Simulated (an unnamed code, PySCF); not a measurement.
Process, species as SMILES: C1C[N-]1 -> [CH-]=NC
Each molecule is optimised on its own at B3LYP-D3(BJ)/def2-TZVP (unnamed code).

Quantity: isomerisation energy (electronic energy difference), in kJ/mol. Correlated levels leave the core frozen unless marked. Spin-orbit coupling is left out. No relativistic terms. Anions need diffuse functions: aug- sets have them; def2-D sets add few; the other sets have none. CBS marks a two-point X^-3 extrapolation of the correlation energy; Hartree-Fock from the larger set. [CCSD(T)-MP2]/basis is that difference in the basis named.

RI-MP2/CBS(aug-cc-pVTZ,aug-cc-pVQZ)+[CCSD(T)-MP2]/aug-cc-pVTZ (unnamed code) gives -23.2 kJ/mol.

Question: Another calculation gave -8.4 kJ/mol. Which level was it?
(A) SVWN5/def2-TZVPD (unnamed code)
(B) wB97M-V/def2-TZVPD (unnamed code)
(C) TPSS/def2-TZVPD (PySCF)
(D) HF/def2-TZVPD (PySCF)

Answer: C, TPSS/def2-TZVPD (PySCF). The others give 8.4 (SVWN5), -44.0 (HF), -21.5 (wB97M-V) kJ/mol.
